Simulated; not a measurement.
Reaction (ligand exchange at the Si–C bond): `[AlH2][SiH2]BC[SiH3]` + `NC(N)(F)F` → `NC(F)(F)N[SiH3]` + `CB[SiH2][AlH2]`

Program: an electronic-structure code. Geometries: PBE0-D4/def2-TZVP. ΔE: electronic, gas phase. CCSD(T)/CBS adds triple-zeta CCSD(T) − MP2 to the extrapolated MP2 energy (def2 sets, frozen cores). DFT in def2-TZVPP. B3LYP here is the variant with VWN-RPA as its local correlation; programs differ in this. One conformer a species, not always the lowest.

`[AlH2][SiH2]BC[SiH3]`:

```xyz
15

Al    1.207   -2.885    1.120
Si    1.561   -0.584    0.328
B    -0.190    0.292    0.717
C    -1.311    0.411   -0.327
Si   -1.049    2.105   -1.144
H     1.699   -3.357    2.556
H     0.423   -3.919    0.201
H     2.718    0.022    1.048
H     1.873   -0.641   -1.132
H    -0.375    0.730    1.820
H    -2.325    0.453    0.083
H    -1.266   -0.296   -1.161
H     0.225    2.122   -1.907
H    -2.177    2.361   -2.077
H    -1.015    3.186   -0.126
```

`NC(N)(F)F`:

```xyz
9

N     1.179   -0.101    0.369
C    -0.105    0.330    0.006
N    -0.908   -0.750   -0.385
F    -0.777    0.993    1.007
F     0.050    1.294   -0.963
H     1.130   -0.764    1.129
H     1.772    0.681    0.608
H    -0.494   -1.236   -1.168
H    -1.846   -0.447   -0.603
```

`NC(F)(F)N[SiH3]`:

```xyz
12

N     0.810    1.267    0.009
C     0.804    0.084   -0.755
F     1.943   -0.609   -0.429
F     0.943    0.300   -2.109
N    -0.363   -0.639   -0.528
Si   -1.172   -0.634    1.011
H     0.129    1.928   -0.339
H     1.731    1.681    0.033
H    -0.512   -1.387   -1.187
H    -2.163   -1.736    0.897
H    -1.894    0.641    1.248
H    -0.257   -0.896    2.148
```

`CB[SiH2][AlH2]`:

Z-matrix (Å, degrees):
```
C
B 1 1.555
H 1 1.094 2 113.2
H 1 1.091 2 116.2 3 -128.6
H 1 1.103 2 104.8 3 113.7
Si 2 1.992 1 123.5 3 138.2
H 2 1.202 1 118.5 3 -38.4
Al 6 2.463 2 101.8 1 -89.7
H 6 1.491 2 115.0 1 152.3
H 6 1.494 2 113.6 1 25.4
H 8 1.590 6 119.7 2 78.9
H 8 1.589 6 121.4 2 -99.3
```

```tsv
level	ΔE (kJ/mol)	difference from CCSD(T)/CBS
PBE-D4	-21.7	7.0
B3LYP-D4	-31.5	-2.8
ωB97M-V	-30.1	-1.4
PBE	-22.3	6.4
PBE0	-24.3	4.4
HF/def2-TZVPP	-40.9	-12.2
MP2/def2-TZVPP	-28.4	0.3
CCSD/def2-TZVPP	-30.3	-1.6
HF/def2-QZVPP	-41.5	-12.8
SCS-MP2/def2-QZVPP	-32.2	-3.5
CCSD(T)/CBS	-28.7	0
```

Largest T1 diagnostic among the species: 0.014.

In def2-TZVPP, CCSD(T) changes the Hartree–Fock value by +12.8 kJ/mol (the triples alone add +2.2 kJ/mol) and MP2 changes it by +12.5 kJ/mol.

CCSD(T)/CBS has its own doubt, a few kJ/mol and more with outer-core shells, so smaller differences from it don't rank the levels.

Wall-clock times of runs on species here (9 to 15 atoms): PBE-D4/def2-TZVPP single point (4 runs), 1.1 to 7.5 s each on 2 to 4 threads; B3LYP-D4/def2-TZVPP single point (4 runs), 1.7 to 14 s each on 2 to 4 threads; B97M-V/def2-TZVPP single point (2 runs), 3.3 to 17 s each on 2 threads; MP2/def2-QZVPP single point (4 runs), 9 to 61 s each on 2 to 4 threads; PBE0-D4/def2-TZVP relaxation (4 runs), 9.5 s to 1.7 min each on 2 to 4 threads; CCSD(T)/def2-TZVPP single point (4 runs), 93 s to 17 min each on 2 to 4 threads. They ran on various AMD EPYC, Arm Neoverse and Intel Xeon processors. The hosts were shared, so the times are rough. The program was a development build.
